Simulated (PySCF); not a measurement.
Compound: C6H10Se.
Structure used (PBE0-D3(BJ)/def2-SVP), in Å, numbered top down from 1:
```xyz
17
C6H10Se angstrom
C      0.9139    0.9716   -2.1683
C      0.3794    0.6442   -1.1321
C     -0.2405    0.2191    0.1220
C     -0.2526   -1.3142    0.2510
C     -1.0294   -2.0156   -0.8498
C      0.4508    0.8526    1.3330
Se     0.3975    2.8033    1.4068
H      1.3806    1.2768   -3.0862
H     -1.2909    0.5653    0.1080
H      0.7906   -1.6723    0.2664
H     -0.6838   -1.5660    1.2347
H     -2.0853   -1.7016   -0.8552
H     -1.0056   -3.1073   -0.7161
H     -0.6072   -1.7854   -1.8395
H      1.5226    0.6038    1.3309
H      0.0204    0.4591    2.2646
H     -1.0387    2.8708    1.7237
```

Linear response at wB97X-D/def2-SVPD (PySCF, frozen core in the response, non-relativistic). One conformer (not necessarily the lowest) at the PBE0-D3(BJ)/def2-SVP geometry, without solvent, vibrations or thermal averaging. The wB97X-D/def2-SVPD calculation is non-relativistic and has no spin–orbit coupling, an omission that weighs most on selenium.

Static isotropic polarisability: 99.47 au (14.74 Å³), principal values 81.6, 104.5, 112.3 au.

Question: What is the polarisability at 1064 nm and at the sodium D line?

Answer: 100.40 au at 1064 nm (+0.9 %), 102.59 au at 589.3 nm (+3.1 %). The rise at 589.3 nm is 3.37 times that at 1064 nm; a pure ω² law gives 3.26. The lowest singlet lies at 253 nm, shorter than both wavelengths.

Question: What is the isotropic C6 coefficient between two such molecules, C6 = (3/π)∫α(iω)² dω?

Answer: 3804 au (Eh·bohr⁶) by a ten-point quadrature over imaginary frequencies, which is 2270 eV·Å⁶ or 219 J·nm⁶/mol.

Question: Which effective excitation energy ω̄ makes London's formula C6 = (3/4)α²ω̄ exact here?

Answer: ω̄ = 4·C6/(3α²) = 0.513 Eh = 13.9 eV. A one-pole form α(ω) = α/(1 − ω²/ω̄²) fitted to the 1064 nm value gives 12.1 eV.

Question: What does −C6/R⁶ come to at R = 12 Å between centres?

Answer: -73 J/mol. This is the leading, orientation-averaged term; C8 and higher terms are left out.

Question: The lowest 6 singlets have (eV, f): 4.91, 0.002; 5.69, 0.032; 6.54, 0.001; 6.77, 0.001; 6.79, 0.001; 6.88, 0.006. What share of the static polarisability do they carry in the sum over states α = Σ f/ω²?

Answer: 0.94 au, 0.9 % of α; the largest term, 0.72 au, is that of the state at 5.69 eV. Their oscillator strengths add up to 0.04. Higher states carry the rest.

Question: How anisotropic is the static polarisability, by Δα² = ½[(α1 − α2)² + (α2 − α3)² + (α3 − α1)²]?

Answer: Δα = 27.7 au, or 0.28 of the isotropic value.

Question: What n − 1 at the D line would an ideal gas of it have at 273.15 K and 1 atm (2.6868 × 10¹⁹ cm⁻³), by n − 1 = 2π·N·α′?

Answer: 25.66 × 10⁻⁴, a formal value whether or not that pressure can be reached.

wB97X-D is run here without its empirical dispersion term; that term would change no orbital, density or response property at a fixed geometry.

The TDDFT wB97X-D/def2-SVPD run behind this (17 atoms in its input) took 75 s of wall time on one thread (processor not recorded).
